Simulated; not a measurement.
Th2+, configuration [Rn] 5f1 6d1.

All-electron calculation, Dirac Kohn-Sham, relativistic LDA (MacDonald-Vosko exchange, VWN5 correlation), spin-unpolarised, spherical densities, finite nucleus; open shells fill j = l - 1/2 first; Fermi nuclear charge, rms radius 5.7848 fm. Program: a radial shooting solver on a logarithmic mesh with Libxc functionals.

Energy parts (hartree):
part                       energy
total                 -26445.9275
kinetic                31829.3247
electron-nucleus      -67776.3461
Hartree                 9883.9070
exchange-correlation    -382.8131

Orbitals (lengths in bohr, moments of r in powers of bohr):
orbital  occ.  eigenvalue (hartree)      <r>       <r^4>      <r^2>   <1/r>  small-component weight
1s1/2       2             -3999.276  0.01418   2.246e-07  0.0002815   117.1                1.20e-01
2s1/2       2             -741.8709  0.05875  0.00003077   0.004158   29.49                2.82e-02
2p1/2       2             -715.8542  0.04769  0.00001768   0.002876   29.45                2.83e-02
2p3/2       4             -591.6477  0.05758  0.00003206   0.004040   22.15                2.42e-02
3s1/2       2             -186.2597   0.1527    0.001094    0.02685   10.77                9.65e-03
3p1/2       2             -174.2482   0.1436   0.0009292    0.02414   10.68                9.61e-03
3p3/2       4             -145.7649   0.1614    0.001435    0.03028   8.751                8.40e-03
3d3/2       4             -126.2931   0.1393   0.0009115    0.02275   8.662                8.30e-03
3d5/2       6             -120.4076   0.1446    0.001034    0.02440   8.261                7.99e-03
4s1/2       2             -47.01732   0.3328     0.02251     0.1252   4.616                3.47e-03
4p1/2       2             -41.60511   0.3313     0.02300     0.1251   4.511                3.38e-03
4p3/2       4             -34.25008   0.3673     0.03434     0.1533   3.840                2.90e-03
4d3/2       4             -25.49013   0.3649     0.03651     0.1535   3.662                2.70e-03
4d5/2       6             -24.12103   0.3758     0.04087     0.1626   3.521                2.58e-03
4f5/2       6             -12.57263   0.3678     0.04575     0.1590   3.247                2.25e-03
4f7/2       8             -12.22202   0.3733     0.04836     0.1636   3.194                2.20e-03
5s1/2       2             -10.60144   0.7001      0.4229     0.5482   2.033                1.09e-03
5p1/2       2              -8.52889   0.7305      0.5153     0.5995   1.922                9.99e-04
5p3/2       4              -6.83411   0.8102      0.7800     0.7371   1.675                8.40e-04
5d3/2       4              -3.78832   0.9175       1.396     0.9572   1.448                6.53e-04
5d5/2       6              -3.53908   0.9466       1.584      1.019   1.396                6.18e-04
5f5/2       1              -0.51830    1.633       24.34      3.314  0.8245                2.35e-04
5f7/2       0              -0.49612    1.681       27.61      3.518  0.8021                2.24e-04
6s1/2       2              -2.04051    1.556       10.48      2.704  0.8527                2.60e-04
6p1/2       2              -1.45209    1.743       17.17      3.412  0.7531                2.07e-04
6p3/2       4              -1.17588    1.970       28.05      4.355  0.6539                1.63e-04
6d3/2       1              -0.52184    2.814       128.9      9.019  0.4494                7.69e-05
6d5/2       0              -0.49993    2.913       147.4      9.660  0.4326                7.16e-05
7s1/2       0              -0.52932    3.639       305.9      14.72  0.3486                5.16e-05
7p1/2       0              -0.39444    4.259       581.3      20.20  0.2971                3.87e-05
7p3/2       0              -0.34897    4.698       853.9      24.57  0.2688                3.32e-05

The highest occupied level is 5f5/2 at -14.104 eV. The configuration is held as typed, so some empty levels lie below it. Summed over all electrons, <r^2> = 62.63 bohr^2, which gives a Langevin (diamagnetic) susceptibility term of -49.6 x 10^-6 cm^3/mol.

Cost: the run behind this took 0.22 s (wall time) on one thread (processor not recorded).
